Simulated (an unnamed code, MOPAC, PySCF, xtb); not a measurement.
Dimer: C2H2 (SMILES C#C) (first 4 atoms) with H4OSi (SMILES O[SiH3]); geometry from B3LYP-D3(BJ)/def2-TZVP, rigid monomers moved along the line of their centres of mass till C1···H7 is 2.71 Å.
(charge 0, multiplicity 1):
```xyz
10

C      0.1352     0.8027     0.5367
C      0.2253    -0.3889     0.4559
H      0.0585     1.8612     0.6060
H      0.3089    -1.4465     0.3811
O     -1.1262    -0.1069     3.8209
Si     0.1653    -0.0534     4.8440
H     -0.9368    -0.0347     2.8774
H      1.1204    -1.1618     4.5886
H     -0.3825    -0.1784     6.2101
H      0.9138     1.2239     4.7239
```

Monomers are frozen at their geometry in the pair; levels with a basis set take the counterpoise correction. Rows marked so take none.

Cores are frozen in the correlated methods. CBS: X⁻³ extrapolation of the correlation energy, Hartree–Fock from the larger set. Rows in 6-31G* carry no dispersion term and start afresh at each structure (6-31G* with six Cartesian d functions). The state reached by AM1 isn't checked.

Codes used: unnamed code; MOPAC for AM1 (differences of heats of formation); PySCF for 6-31G* rows, the dispersion terms; xtb for the GFN methods. Each number belongs to the level named beside it.

| level | interaction energy (kcal/mol) |
|---|---|
| GFN-FF | -2.44 |
| AM1 | -0.80 |
| BP86/6-31G* (no counterpoise) | -3.13 |
| r2SCAN/def2-TZVPPD | -3.01 |
| B3LYP/6-31G* (no counterpoise) | -3.64 |
| B3LYP-D3(BJ)/def2-TZVPPD | (withheld) |
| B3LYP-D4/def2-TZVPPD | (withheld) |
| wB97M-V/def2-TZVPPD | -3.19 |
| MP2/CBS(aug-cc-pV(D+d)Z, aug-cc-pV(T+d)Z) + ΔCCSD(T)/aug-cc-pV(D+d)Z | -3.09 |

### Question
Complete the blanks.

### Answer

- B3LYP-D3(BJ)/def2-TZVPPD, interaction energy (kcal/mol): -3.43
- B3LYP-D4/def2-TZVPPD, interaction energy (kcal/mol): -3.32
